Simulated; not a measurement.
Input (HF/def2-TZVP):

Input:
```yaml
crystal:
  periodic: [false, false, false]
  atoms:
    - {symbol: Si, position_ang: [0.23221123, -0.14228547, 0.35668380]}
    - {symbol: F, position_ang: [-0.90078658, -0.95744892, -0.40825915]}
    - {symbol: F, position_ang: [0.39676744, 1.26628240, -0.36593023]}
    - {symbol: H, position_ang: [1.49823902, -0.87873003, 0.23656190]}
    - {symbol: H, position_ang: [-0.21302390, 0.09122531, 1.73756926]}
basis:
  gaussian:
    orbitals: def2-TZVP
hamiltonian:
  xc: {name: HF}
relax: {f_tol: 0.003, max_steps: 100}
```

Output:

```
WARN dft: RAYON_NUM_THREADS=1 ignored (pool sized by the plan → 1); use --threads N
Functional definition: HF
integrals: 0.03 GiB planned
790 factors; their error is unknown
mean field: 0.20 GiB planned
mean field evaluation 1: about -13309.8354 eV, gradient 3.5e1 eV
mean field evaluation 2: about -13311.2878 eV, gradient 2.3e1 eV
mean field evaluation 4: about -13311.9328 eV, gradient 3.3e-1 eV
mean field evaluation 8: about -13312.1809 eV, gradient 6.3e-6 eV
mean field -13312.18093027 eV, -489.2136258671 hartree, gradient 2.5e-5 eV, S^2 0.000000; 0 other end points of the search recorded, 0 dependent functions left out
the calculation of the forces begins
reference -13312.18093027 eV, -489.2136258671 hartree; 17, 17 occupied and 94, 94 virtual orbitals, 790 factors
relax step   1: F+E_penalty+E_count = -13312.18093027 eV  Δ(F+E_penalty+E_count) = +0.000e0 eV  max|allowed force component| = 9.899e-1 eV/Å  Δτ_max = 0.0000 Å  (30 SCF iters, accepted)
these checks for a lower state are left out or cut short: starts, cluster_reference, orbital_swaps, neighbouring_geometries, increment
integrals: 0.03 GiB planned
790 factors; their error is unknown
mean field: 0.20 GiB planned
mean field evaluation 16: about -13312.2045 eV, gradient 4.3e-1 eV
mean field -13312.20461581 eV, -489.2144962948 hartree, gradient 1.2e-5 eV, S^2 0.000000; 0 other end points of the search recorded, 0 dependent functions left out
the calculation of the forces begins
reference -13312.20461581 eV, -489.2144962948 hartree; 17, 17 occupied and 94, 94 virtual orbitals, 790 factors
relax step   2: F+E_penalty+E_count = -13312.20461581 eV  Δ(F+E_penalty+E_count) = -2.369e-2 eV  max|allowed force component| = 5.673e-1 eV/Å  Δτ_max = 0.0125 Å  (29 SCF iters, accepted)
these checks for a lower state are left out or cut short: starts, cluster_reference, orbital_swaps, neighbouring_geometries, increment
integrals: 0.03 GiB planned
790 factors; their error is unknown
mean field: 0.20 GiB planned
mean field -13312.21496922 eV, -489.2148767756 hartree, gradient 1.2e-5 eV, S^2 0.000000; 0 other end points of the search recorded, 0 dependent functions left out
the calculation of the forces begins
reference -13312.21496922 eV, -489.2148767756 hartree; 17, 17 occupied and 94, 94 virtual orbitals, 790 factors
relax step   3: F+E_penalty+E_count = -13312.21496922 eV  Δ(F+E_penalty+E_count) = -1.035e-2 eV  max|allowed force component| = 2.415e-2 eV/Å  Δτ_max = 0.0152 Å  (29 SCF iters, accepted)
these checks for a lower state are left out or cut short: starts, cluster_reference, orbital_swaps, neighbouring_geometries, increment
integrals: 0.03 GiB planned
790 factors; their error is unknown
mean field: 0.20 GiB planned
mean field evaluation 32: about -13312.2150 eV, gradient 2.4e-3 eV
mean field -13312.21500284 eV, -489.2148780111 hartree, gradient 1.2e-5 eV, S^2 0.000000; 0 other end points of the search recorded, 0 dependent functions left out
the calculation of the forces begins
reference -13312.21500284 eV, -489.2148780111 hartree; 17, 17 occupied and 94, 94 virtual orbitals, 790 factors
relax step   4: F+E_penalty+E_count = -13312.21500284 eV  Δ(F+E_penalty+E_count) = -3.362e-5 eV  max|allowed force component| = 2.169e-3 eV/Å  Δτ_max = 0.0007 Å  (28 SCF iters, accepted)
integrals: 0.03 GiB planned
790 factors; their error is unknown
mean field: 0.20 GiB planned
mean field -13312.21500284 eV, -489.2148780111 hartree, gradient 1.2e-5 eV, S^2 0.000000; 1 other end points of the search recorded, 0 dependent functions left out
the calculation of the forces begins
reference -13312.21500284 eV, -489.2148780111 hartree; 17, 17 occupied and 94, 94 virtual orbitals, 790 factors
Total energy: -13312.21500284 eV, -489.2148780111 hartree
Atom 0 at     0.228858    -0.140231     0.351534 Å, force     0.000515    -0.000316     0.000792 eV/Å
Atom 1 at    -0.884926    -0.936025    -0.404021 Å, force    -0.000278     0.001849    -0.001512 eV/Å
Atom 2 at     0.385856     1.241826    -0.362566 Å, force    -0.001721    -0.000624    -0.001559 eV/Å
Atom 3 at     1.488381    -0.873106     0.243282 Å, force     0.001915    -0.001120     0.000110 eV/Å
Atom 4 at    -0.204763     0.086579     1.728397 Å, force    -0.000432     0.000211     0.002169 eV/Å
Dipole moment:     0.168379    -0.103173     0.258635 e Å
```
